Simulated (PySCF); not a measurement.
Ranking problems on computed properties.

Each SMILES stands for a single optimised conformer of the isolated species, non-relativistic unless stated. Electronic properties by PySCF.

Dipoles, sizes and rotational constants follow the conformer. The torsions of the flexible species, by atom-mapped SMILES:
- `[CH2:1]=[C:2]([CH2:3][C:4](=[O:5])[F:6])[C:7](=[O:8])[F:9]`: C1–C2–C3–C4 56°, C2–C3–C4–O5 -5°, C1–C2–C7–O8 -178°
- `[CH2:1]=[CH:2][CH2:3][O:4][CH2:5][F:6]`: C1–C2–C3–O4 -137°, C2–C3–O4–C5 178°, C3–O4–C5–F6 68°
- `[CH3:1][Si:2]([CH3:3])([CH3:4])[PH:5][SiH3:6]`: C1–Si2–P5–Si6 -53°
- `[CH3:1][C:2](=[O:3])[CH2:4][CH2:5][F:6]`: C1–C2–C4–C5 -94°, C2–C4–C5–F6 70°
- `[S:1]=[C:2]=[CH:3][c:4]1[cH:5][cH:6][n:7][cH:8][cH:9]1`: C2–C3–C4–C5 0°
- `[CH3:1][CH2:2][C@@H:3]([F:4])[CH:5]=[O:6]`: C1–C2–C3–F4 66°, C2–C3–C5–O6 56°

Question: Rank by lowest singlet excitation, highest first (TDDFT PBE0/def2-SVPD at GFN2-xTB geometries).
A. `Cl[C@@H]1[C@H]2[C@H](Cl)[C@H]3[C@@H]1[C@@H]23`
B. `C=CCOCF`
C. `C=C(CC(=O)F)C(=O)F`
D. `c1ccc2sncc2c1`

Answer: B (7.14 eV), A (6.78 eV), C (5.16 eV), D (4.60 eV).

Question: Rank by dipole moment, highest first (PBE0/def2-SVPD at GFN2-xTB geometries).
A. `C[Si](C)(C)P[SiH3]`
B. `Cl[C@@H]1[C@H]2[C@H](Cl)[C@H]3[C@@H]1[C@@H]23`
C. `CC(=O)CCF`
D. `c1ccc2sncc2c1`
E. `C(C(F)=O)(CC(F)=O)=C`

Answer: E (2.96 D), D (2.73 D), C (2.38 D), B (1.62 D), A (1.39 D).

Question: Rank by static isotropic polarisability, highest first (PBE0/def2-SVPD at GFN2-xTB geometries).
A. `C[Si](C)(C)P[SiH3]`
B. `CC(=O)CCF`
C. `C(=Cc1ccncc1)=S`
D. `C=C(CC(=O)F)C(=O)F`
E. `C(C=C)OCF`
F. `C1=CC=C2SN=CC2=C1`

Answer: A (120.4 au), C (116.8 au), F (101.7 au), D (65.0 au), E (56.4 au), B (52.7 au).

Question: Rank by lowest triplet excitation (Tamm–Dancoff), lowest first (TDA PBE0/def2-SVPD at GFN2-xTB geometries).
A. `C[Si](C)(C)P[SiH3]`
B. `Cl[C@@H]1[C@H]2[C@H](Cl)[C@H]3[C@@H]1[C@@H]23`
C. `S=C=Cc1ccncc1`
D. `FC(CC(C(F)=O)=C)=O`
E. `CC(=O)CCF`
F. `C1=CC=C2SN=CC2=C1`

Answer: C (1.93 eV), F (3.37 eV), D (3.63 eV), E (3.83 eV), A (5.33 eV), B (6.33 eV).

Give the two extremes of that set in kJ/mol.

`S=C=Cc1ccncc1`: 186 kJ/mol; `Cl[C@@H]1[C@H]2[C@H](Cl)[C@H]3[C@@H]1[C@@H]23`: 611 kJ/mol.

Question: Rank by smallest rotational constant, lowest first (GFN2-xTB).
A. `C(c1ccncc1)=C=S`
B. `c1ccc2sncc2c1`
C. `C=CCOCF`
D. `C(F)CC(C)=O`
E. `Cl[C@@H]1[C@H]2[C@H](Cl)[C@H]3[C@@H]1[C@@H]23`

Answer: A (0.595 GHz), E (0.755 GHz), B (0.945 GHz), C (1.455 GHz), D (2.074 GHz).

By how much do the two ends of that ranking differ?

By 1.479 GHz, between `CC(=O)CCF` and `S=C=Cc1ccncc1`.

Question: Rank by electronic spatial extent ⟨r²⟩ about the centre of nuclear charge, highest first (PBE0/def2-SVPD at GFN2-xTB geometries).
A. `C=C(CC(=O)F)C(=O)F`
B. `C1=CC=C2SN=CC2=C1`
C. `CC[C@@H](F)C=O`
D. `C=CCOCF`
E. `S=C=Cc1ccncc1`

Answer: E (1726 bohr²), A (1319 bohr²), B (1171 bohr²), D (798 bohr²), C (661 bohr²).

By how much do the two ends of that ranking differ?

By 1065 bohr², between `S=C=Cc1ccncc1` and `CC[C@@H](F)C=O`.

Cost: 8 timed runs behind this (TDDFT PBE0/def2-SVPD; inputs of 13 to 19 atoms) took 14 to 90 s of wall time each (median 50 s), on one thread of various Arm Neoverse and Intel Xeon processors (where recorded). Some hosts were shared, so the times are rough.
